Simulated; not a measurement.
`[BH2][AlH][AlH][CH3]` + `BO` → `B[O][AlH][BH2]` + `[CH3][AlH2]`  (cleavage of the Al–Al bond)

Isolated molecules relaxed with PBE0-D4/def2-TZVP; ΔE leaves out vibrations. CBS: MP2 limit from def2 TZ/QZ plus the TZ coupled-cluster correction, frozen cores. This one scheme is used for every species. Functionals use def2-TZVPP. B3LYP here is the variant with VWN-RPA as its local correlation; programs differ in this. One conformer a species, not always the lowest.

```csv
level,ΔE (eV)
B3LYP,-1.40
CAM-B3LYP,-1.50
```

What does CCSD(T)/CBS give? (An estimate is asked.)

Computed: -1.36 eV. The listed levels differ from it by -0.04, -0.14 eV.

Largest T1 diagnostic among the species: 0.014.

From PBE to PBE0 (25 % exact exchange), in def2-TZVPP and without D4, ΔE moves by −0.10 eV. In def2-TZVPP, CCSD(T) changes the Hartree–Fock value by +0.26 eV (the triples alone add +0.04 eV) and MP2 changes it by +0.13 eV.

CCSD(T)/CBS has its own doubt, a few kJ/mol and more with outer-core shells, so smaller differences from it don't rank the levels.

Wall-clock times of runs on species here (5 to 11 atoms): PBE0-D4/def2-TZVPP single point (4 runs), 0.65 to 4.3 s each; PBE0-D4/def2-TZVP vibrational analysis (4 runs), 13 s to 3.4 min each. They ran on 2 threads of Arm Neoverse V1 or Arm Neoverse V2 (where recorded). Some hosts were shared with other jobs. The program was a development build.
